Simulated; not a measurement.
Species: Zn4+. Configuration: [Ar] 3d8 (the NIST ground configuration). All-electron calculation, scalar-relativistic Kohn-Sham, r2SCAN, spin-polarised, spherical densities, finite nucleus; open shells are filled with parallel spins first; meta-GGA in the generalised Kohn-Sham scheme; Fermi nuclear charge, rms radius 3.9283 fm. Program: a radial shooting solver on a logarithmic mesh with Libxc functionals.

X-ray form factor f0, the Fourier transform of the density (f0(0) = 26):

| sin(theta)/lambda (1/angstrom) | f0 (electrons) |
|---|---|
| 0.05 | 25.803 |
| 0.1 | 25.227 |
| 0.15 | 24.319 |
| 0.2 | 23.145 |
| 0.25 | 21.785 |
| 0.3 | 20.316 |
| 0.4 | 17.326 |
| 0.5 | 14.588 |
| 0.6 | 12.302 |
| 0.8 | 9.160 |
| 1 | 7.437 |
| 1.25 | 6.270 |
| 1.5 | 5.472 |
| 2 | 4.066 |

Run time: the calculation behind this took 0.15 s on one thread (processor not recorded).
